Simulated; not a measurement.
Pd+, configuration [Ar] 3d10 4s2 4p5 4d9 5p1 (not the ground configuration).

All-electron calculation, non-relativistic Kohn-Sham, PBEsol, spin-polarised, spherical densities, point nucleus; open shells are filled with parallel spins first (spin-orbit coupling, left out, can overturn this in heavy ions); relativity is left out, which matters for an element this heavy. Program: a radial shooting solver on a logarithmic mesh with Libxc functionals.

Energy parts (Ry):
| part | energy |
|---|---|
| total | -9870.14394 |
| kinetic | 9865.49206 |
| electron-nucleus | -23459.99963 |
| Hartree | 3999.87254 |
| exchange-correlation | -275.50891 |

Orbitals (lengths in bohr, moments of r in powers of bohr; r(max) is where P^2 peaks):
orbital,occ.,eigenvalue (Ry),r(max)
1s up,1,-1722.985,0.02192
1s down,1,-1722.968,0.02192
2s up,1,-247.8212,0.1219
2s down,1,-247.7957,0.1219
2p up,3,-230.3259,0.09560
2p down,3,-230.2982,0.09560
3s up,1,-45.64184,0.3537
3s down,1,-45.61534,0.3538
3p up,3,-38.64894,0.3403
3p down,3,-38.61899,0.3403
3d up,5,-25.72480,0.2825
3d down,5,-25.69042,0.2825
4s up,1,-7.20360,0.8743
4s down,1,-7.06515,0.8742
4p up,3,-5.02384,0.9160
4p down,2,-4.88923,0.9163
4d up,5,-1.56781,1.059
4d down,4,-1.44960,1.063
5s up,0,-0.97718,2.408
5s down,0,-0.88965,2.407
5p up,1,-0.61103,2.940
5p down,0,-0.52463,2.957

The highest occupied level is 5p up at -8.313 eV. The configuration is held as typed, so some empty levels lie below it. The density falls to 0.001 e/bohr^3 at r = 4.28 bohr. Summed over all electrons, <r^2> = 45.06 bohr^2, which gives a Langevin (diamagnetic) susceptibility term of -35.7 x 10^-6 cm^3/mol. The spin density at the nucleus is -0.2847 e/bohr^3 (1s -0.3610, 2s -0.1100, 3s 0.0473, 4s 0.1391). The electron density at the nucleus is 6.814e+04 e/bohr^3. Virial ratio -V/T = 2.00047.

The run behind this needed 0.2 s on one thread (processor not recorded).
